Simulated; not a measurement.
The numbers below are computed, except where a source is named.
Ac2+, 87 electrons, occupied as [Rn] 7s1. Level of theory: Dirac Kohn-Sham, PBE, spin-unpolarised, spherical densities, point nucleus (a radial shooting solver on a logarithmic mesh with Libxc functionals).

Spin-orbit splittings of the eigenvalues, e(l+1/2) - e(l-1/2), with zeta = 2 splitting/(2l+1) and mean radii in bohr:

shell  occ.  splitting (eV)  zeta (eV)  <r> j=l-1/2  <r> j=l+1/2
2p        6            3251       2168      0.04832      0.05815
3p        6           742.5      495.0       0.1455       0.1632
3d       10           153.1      61.23       0.1410       0.1463
4p        6           190.2      126.8       0.3365       0.3724
4d       10           35.24      14.09       0.3710       0.3819
4f       14           8.875      2.536       0.3761       0.3817
5p        6           42.65      28.43       0.7480       0.8280
5d       10           6.173      2.469       0.9447       0.9742
6p        6           6.912      4.608        1.790        2.008
6d        0          0.5771     0.2308        2.851        2.949
7p        0           1.146     0.7638        4.342        4.754

The run behind this took 0.28 s of wall time on one thread (processor not recorded).
